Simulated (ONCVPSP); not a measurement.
## Building the ONCV potential for uranium (PBEsol, fully relativistic).

| Item | Value |
| --- | --- |
| Element | uranium |
| Generator | ONCVPSP 4.0.1 |
| Type | optimised norm-conserving Vanderbilt (ONCV) |
| Functional | PBEsol |
| Relativity | fully relativistic |
| Frozen core | [Xe] 4f14 5d10 |
| Valence charge | 14 |
| Reference configuration | 5f3 6s2 6p6 6d1 7s2 |
| Partial waves | 6s+7s: rc 2.70 bohr, ncon 3, nbas 8, qcut 4.9 1/bohr, 2 projectors; 6p: rc 1.85 bohr, ncon 5, nbas 9, qcut 3.7 1/bohr, 2 projectors, debl 3.5 Ha; 6d: rc 4.00 bohr, ncon 4, nbas 9, qcut 3.1 1/bohr, 2 projectors, debl 0.6 Ha; 5f: rc 1.80 bohr, ncon 4, nbas 9, qcut 9.8 1/bohr, 2 projectors, debl 3 Ha |
| Local potential | polynomial inside 1.35 bohr (lpopt 5, dvloc0 4 Ha) |
| Core correction | none |

Open shells are filled in proportion to 2j + 1.

All-electron outer shells of the reference configuration (PBEsol, scalar-relativistic, ld1.x):

```
shell  level (eV)  outermost node (bohr)  outermost maximum (bohr)
   5d      -98.94                   0.43                      0.80
   6s      -47.92                   0.78                      1.35
   6p      -23.26                   0.89                      1.61
   7s       -4.27                   1.75                      3.46
   5f       -3.36                   0.44                      1.07
   6d       -2.35                   1.07                      2.41
```

What the tests gave:

| Property | Result |
| --- | --- |
| Cutoffs needed | 66 Ha and 77 Ha (the cutoffs (Ha) at which the residual kinetic energy of the hardest occupied pseudo-wave falls to 1 and 0.1 mHa per electron) |
| Ghost test | ghosts flagged at negative energy: s at -17.2 eV; GHOST(+) flagged for d5/2 at 46.9 eV, d3/2 at 61.4 eV, p3/2 at 133.4 eV, p1/2 at 191.0 eV; a true bound ghost makes a file unfit for plane-wave use |
| Configuration tests | 1 of 4 tests not solved or not reliable |

Generation and tests took about 11 s on one core of a shared server CPU.
